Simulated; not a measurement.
Polarisabilities and homonuclear dispersion coefficients (atomic units). All-electron calculation, scalar-relativistic Kohn-Sham, exchange-only LDA, spin-polarised, spherical densities, finite nucleus; open shells are filled with parallel spins first (spin-orbit coupling, left out, can overturn this in heavy ions); Fermi nuclear charge, rms radius of each element as measured or else 0.836 A^(1/3) + 0.57 fm. Program: a radial shooting solver on a logarithmic mesh with Libxc functionals. Response by self-consistent Sternheimer equations with the Hartree and adiabatic exchange-only LDA kernel, the relativistic mass of each level held fixed and spin-orbit coupling left out. For heavy and open-shell atoms this level of theory can miss by tens of per cent. "Uncoupled" leaves out the induced potential. Quadrupole and octupole values are given only where no p, d or f shell is open.

| species | configuration | alpha1 (bohr^3) | alpha1, uncoupled | alpha2 (bohr^5) | alpha3 (bohr^7) | C6 | C8 | recommended alpha1 |
|---|---|---|---|---|---|---|---|---|
| Sm | [Xe] 4f6 6s2 | 195.5 | 390.3 | - | - | 3196 | - | 192 +/- 20 |
| Au+ | [Xe] 4f14 5d10 | 15.04 | 26.56 | 158.5 | 887.8 | 113.1 | 2982 | - |
| Rh2+ | [Kr] 4d7 | 8.072 | 12.16 | - | - | 43.47 | - | - |
| Pu2+ | [Rn] 5f6 | 17.69 | 48.94 | - | - | - | - | - |
| I | [Kr] 4d10 5s2 5p5 | 36.88 | 60.18 | - | - | 406.9 | - | 32.9 +/- 1.3 |
| Zr2+ | [Kr] 4d2 | 14.22 | 18.85 | - | - | 69.78 | - | - |
| Er+ | [Xe] 4f12 6s1 | 63.33 | 100.4 | - | - | 506.2 | - | - |
| B+ | [He] 2s2 | 10.94 | 20.94 | 32.35 | 212.2 | 30.06 | 596.6 | - |
| Ra | [Rn] 7s2 | 244.3 | 445.9 | 8446 | 286600 | 4805 | 795500 | 246 +/- 4 |

Recommended values: Schwerdtfeger and Nagle, table of static dipole polarisabilities (2023 update), measured or computed.

Time and hardware: 9 timed runs behind this took 0.24 to 3.3 s of wall time each (median 2.5 s), on one thread (processor not recorded).
